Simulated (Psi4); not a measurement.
**MP2, SCS-MP2 and SOS-MP2 from spin components**

System: H3AlFN, singlet, geometry from GFN2-xTB (such geometries of metal compounds can be far from the true shape). Level: MP2/aug-cc-pVDZ run with Psi4. Sums are taken with unrounded values, so a last digit can differ.

Here is a job for Psi4.
```
memory 2 GB

molecule {
0 1
  Al   -0.25334326   -0.14142121   -0.33021277
  H    -1.11044474   -0.70206038   -1.43833247
  F    -0.12667202    1.50272711   -0.33824482
  N     0.55568317   -1.14647491    0.88457760
  H     1.13726905   -0.80422151    1.64069174
  H     0.51690401   -2.15446208    0.94256689
}

set basis aug-cc-pvdz
set freeze_core true

energy('mp2')
print_variables()
```

It gave an SCF energy of -397.684365 Eh, a same-spin correlation energy of -0.115173 Eh and an opposite-spin one of -0.344645 Eh.

**Question.** Work out the MP2, SCS-MP2 (6/5 and 1/3) and SOS-MP2 (1.3 and 0) correlation and total energies.

**Answer.** MP2: -0.344645 + (-0.115173) = -0.459818 Eh, total -398.144183 Eh, as the program printed. SCS-MP2: 1.2 × (-0.344645) + (-0.115173)/3 = -0.451965 Eh, total -398.136330 Eh. SOS-MP2: 1.3 × (-0.344645) = -0.448038 Eh, total -398.132403 Eh. Opposite spins carry 75 % of the MP2 correlation; same-spin pairs are already kept apart by exchange.
